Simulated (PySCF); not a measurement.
# A ladder of Hamiltonians for Ts(103+) (tennessine, charge +103)

Occupied: 1s1/2, 2s1/2, 2p1/2, 2p3/2, 3s1/2, 3p1/2. Hartree-Fock calculated with PySCF 2.14 in an uncontracted even-tempered set (18 s from 24 bohr⁻², ratio 2.3; 17 p from 29 bohr⁻², ratio 2.3), Gaussian nucleus throughout. NR is non-relativistic, sf-X2C the spin-free one-electron X2C Hamiltonian, X2C adds the bare one-electron spin-orbit term, X2C-SNSO screens it by Boettger's factors, DC is four-component Dirac-Coulomb, and the Gaunt and Breit terms are added at first order (total energies over the DC spinors, levels after relaxing the spinors in that mean field). QED terms are absent. Levels marked empty are virtual spinors of this ion; the basis has s and p functions only, so 3d, which can lie below the n = 4 levels, is absent.

```json
{"Hamiltonian": "X2C", "E (hartree)": "-36430.2595", "E − E(DC) (hartree)": "26.3282", "CPU seconds": "0.47"}
{"Hamiltonian": "X2C-SNSO", "E (hartree)": "-36404.7423", "E − E(DC) (hartree)": "51.8454", "CPU seconds": "0.47"}
{"Hamiltonian": "DC", "E (hartree)": "-36456.5877", "E − E(DC) (hartree)": "0.0000", "CPU seconds": "22"}
{"Hamiltonian": "DC+Gaunt", "E (hartree)": "-36375.7670", "E − E(DC) (hartree)": "80.8207", "CPU seconds": "36"}
{"Hamiltonian": "DC+Breit", "E (hartree)": "-36382.0914", "E − E(DC) (hartree)": "74.4963", "CPU seconds": "100"}
```

```json
{"level (eV)": "1s1/2", "X2C": "-228682.6", "X2C-SNSO": "-228703.7", "DC": "-229249.9", "DC+Gaunt": "-228002.2", "DC+Breit": "-228074.4"}
{"level (eV)": "2s1/2", "X2C": "-56684.2", "X2C-SNSO": "-56690.8", "DC": "-56806.2", "DC+Gaunt": "-56628.0", "DC+Breit": "-56646.0"}
{"level (eV)": "2p1/2", "X2C": "-56112.0", "X2C-SNSO": "-55772.3", "DC": "-55933.5", "DC+Gaunt": "-55643.0", "DC+Breit": "-55661.9"}
{"level (eV)": "2p3/2", "X2C": "-41489.8", "X2C-SNSO": "-41537.3", "DC": "-41589.1", "DC+Gaunt": "-41455.6", "DC+Breit": "-41475.4"}
{"level (eV)": "3s1/2", "X2C": "-22318.0", "X2C-SNSO": "-22320.1", "DC": "-22348.1", "DC+Gaunt": "-22302.4", "DC+Breit": "-22308.1"}
{"level (eV)": "3p1/2", "X2C": "-22070.9", "X2C-SNSO": "-21983.3", "DC": "-22026.8", "DC+Gaunt": "-21952.9", "DC+Breit": "-21959.7"}
{"level (eV)": "3p3/2 (empty)", "X2C": "-17835.1", "X2C-SNSO": "-17849.1", "DC": "-17861.7", "DC+Gaunt": "-17827.3", "DC+Breit": "-17834.3"}
{"level (eV)": "4s1/2 (empty)", "X2C": "-11518.7", "X2C-SNSO": "-11519.4", "DC": "-11529.8", "DC+Gaunt": "-11512.7", "DC+Breit": "-11515.3"}
```

```csv
interval (eV),X2C,X2C-SNSO,DC,DC+Gaunt,DC+Breit
2p3/2 − 2p1/2,14620,14230,14340,14190,14190
```

Weight of the small component: 1s1/2 0.231, 2s1/2 0.0585, 2p1/2 0.0594, 2p3/2 0.0436, 3s1/2 0.0226, 3p1/2 0.0227, 3p3/2 0.0183, 4s1/2 0.0115.

The whole ladder took 160 s of wall time on 1 thread of Neoverse-V1 (shared host), launched as `OMP_NUM_THREADS=1 python relrun3.py TASK.json OUT` (a driver that calls PySCF for each Hamiltonian).

Dirac-Coulomb iterations, started from the X2C spinors:

```
with_ssss True, with_gaunt False, with_breit False
light speed = 137.03599967994
init E= -35833.6856772809
cycle= 1 E= -36456.546896208  delta_E= -623  |g|= 19.3  |ddm|= 0.404
cycle= 2 E= -36456.5876802687  delta_E= -0.0408  |g|= 0.296  |ddm|= 0.023
cycle= 3 E= -36456.587707759  delta_E= -2.75e-05  |g|= 0.00563  |ddm|= 0.000929
cycle= 4 E= -36456.5877077723  delta_E= -1.33e-08  |g|= 5.69e-05  |ddm|= 1.68e-05
```
